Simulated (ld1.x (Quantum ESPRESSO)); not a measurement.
**Building the RRKJ potential for At (Z = 85) (PBEsol, scalar-relativistic).**

ld1.x (Quantum ESPRESSO) 7.5 input, shortened:

```
&input
   title='At', zed=85., rel=1, dft='PBESOL', iswitch=3,
   config='[Xe] 4f14 5d10 6s1 6p6'
 /
 &inputp
   pseudotype=2, tm=.false., lloc=-1, rcloc=1.25,
   nlcc=.false.
 /
2
6S  1  0   1.00   0.00  1.30  1.30  0.0
6P  2  1   6.00   0.00  2.15  2.15  0.0
 &test
   configts(1)='6s1 6p6'
 /
```

All-electron outer shells of the reference configuration (PBEsol, scalar-relativistic, ld1.x):

```json
{"shell": "5p", "level (eV)": "-118.44", "outermost node (bohr)": "0.46", "outermost maximum (bohr)": "0.81"}
{"shell": "5d", "level (eV)": "-41.14", "outermost node (bohr)": "0.49", "outermost maximum (bohr)": "0.97"}
{"shell": "6s", "level (eV)": "-20.38", "outermost node (bohr)": "0.93", "outermost maximum (bohr)": "1.70"}
{"shell": "6p", "level (eV)": "-7.31", "outermost node (bohr)": "1.07", "outermost maximum (bohr)": "2.16"}
```

(1) Does this generation succeed?

## Answers

(1) No. ld1.x (Quantum ESPRESSO) 7.5 stopped with "compute_chi: n is too large": the Bessel-function wave could not be built (negative determinant in compute_phi), and the routine for χ then failed on it.

The calculation behind this lasted 0.13 s of wall time on one thread (processor not recorded).
